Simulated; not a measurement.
Basis sets compared for Ag(pzH)(SiH3) (C₃H₇AgN₂Si). Charge 0, multiplicity 1. Geometry PBE-D4/def2-SVP. The program on 4 threads of Arm Neoverse V1 on a shared host; times are rough, and most runs start from earlier orbitals.

```xyz
14

Ag   -1.353    0.553   -0.419
C     1.151   -1.556   -0.279
C     2.419   -1.712    0.324
C     2.594   -0.560    1.089
N     0.589   -0.392    0.088
N     1.476    0.193    0.914
Si   -3.419    1.634   -0.911
H     0.614   -2.225   -0.962
H     3.116   -2.549    0.220
H     3.415   -0.226    1.733
H     1.252    1.104    1.319
H    -4.328    0.831   -1.821
H    -3.265    2.973   -1.605
H    -4.264    1.933    0.311
```

In the def2 sets Ag takes a core potential; there is no spin–orbit coupling. No other spin state of charge 0 was run.

Binding counts from free atoms (Ag doublet, C triplet, N quartet, Si triplet, H doublet) in the same basis, without a counterpoise term.

```json
{"level": "PBE-D4/def2-SVP", "functions": "154", "energy (Eh)": "-663.8294", "HOMO (eV)": "-4.94", "LUMO (eV)": "-1.80", "binding per atom (eV)": "4.05", "wall time": "2 s"}
{"level": "PBE0-D4/def2-SVP", "functions": "154", "energy (Eh)": "-663.8477", "HOMO (eV)": "-5.78", "LUMO (eV)": "-0.89", "binding per atom (eV)": "3.93", "wall time": "2.9 s"}
```

Estimate the rows for PBE-D4/def2-TZVP (with forces), PBE0-D4/def2-TZVP.


```
                         level  functions  energy (Eh)  HOMO (eV)  LUMO (eV)  binding per atom (eV)  wall time
PBE-D4/def2-TZVP (with forces)        274    -664.2138      -5.03      -1.90                   4.00      4.4 s
             PBE0-D4/def2-TZVP        274    -664.2270      -5.84      -0.97                   3.89      6.5 s
```
